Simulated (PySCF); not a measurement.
A survey of 19F NMR shifts

PySCF 2.14 calculation with geometry: GFN2-xTB and PBE0/pcSseg-1 with gauge-including orbitals; no solvent model, relativity neglected, a single conformation, averaged over atoms made equivalent by symmetry, fast rotation or ring inversion.

Shieldings were converted by a linear fit to measured shifts: 19F (scatter 6.0 ppm rms, 7.0 ppm with the 5 outliers that the fit left out vs CFCl3, solution or neat liquid, with a term for F on sp3 carbon). Occasional misses reach two or three times the rms, and more in compound classes unlike the fitted ones.

(1) Give the 19F shifts of `C[P@]1(=S)C=C1C(F)(F)F`.

(2) Match the shifts -61.9, -122.0, -231.7 ppm to `C=Cn1ncc(C(F)(F)F)n1`, `C#C[C@@H]1COC[C@H](F)[SiH2]1`, `CCO[Si@H]1C=CC=C1F`.

Results:

(1) 
| compound | environment | δ (ppm) |
| --- | --- | --- |
| C[P@]1(=S)C=C1C(F)(F)F | fluorine of a CF3 group (×3) | -62.1 |

(2) -61.9: C=Cn1ncc(C(F)(F)F)n1 (fluorine of a CF3 group); -122.0: CCO[Si@H]1C=CC=C1F (vinylic fluorine); -231.7: C#C[C@@H]1COC[C@H](F)[SiH2]1 (fluorine on an sp3 carbon).

Time and hardware: 4 timed runs behind this (PBE0/pcSseg-1 NMR shielding; inputs of 13 to 18 atoms) needed 75 s to 2.2 min of wall time each, on one thread of Intel Xeon at 2.5 GHz (where recorded). Some hosts were shared with other jobs, which can slow a run.
